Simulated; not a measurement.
Isoelectronic series with 54 electrons, all held in the configuration [Xe], which need not be the ground one along the series. All-electron calculation, Dirac Kohn-Sham, PBE, spin-unpolarised, spherical densities, point nucleus. Program: a radial shooting solver on a logarithmic mesh with Libxc functionals. Total energies (hartree) and mean radii <r> (bohr):

ion    E (hartree)   5p3/2   5p1/2
Xe     -7450.27001   2.353   2.233
Sm8+   -10417.0233   1.342   1.292
Yb16+  -13969.3171  0.9949  0.9530
Pt24+  -18148.5726  0.7989  0.7589
Rn32+  -23013.0452  0.6695  0.6291
Pu40+  -28645.2478  0.5765  0.5343
No48+  -35167.1958  0.5060  0.4610
Ds56+  -42772.7928  0.4505  0.4015
Og64+  -51808.3204  0.4056  0.3510

Run times: 9 timed runs behind this needed 0.16 to 0.18 s of wall time each (median 0.17 s), on one thread (processor not recorded).
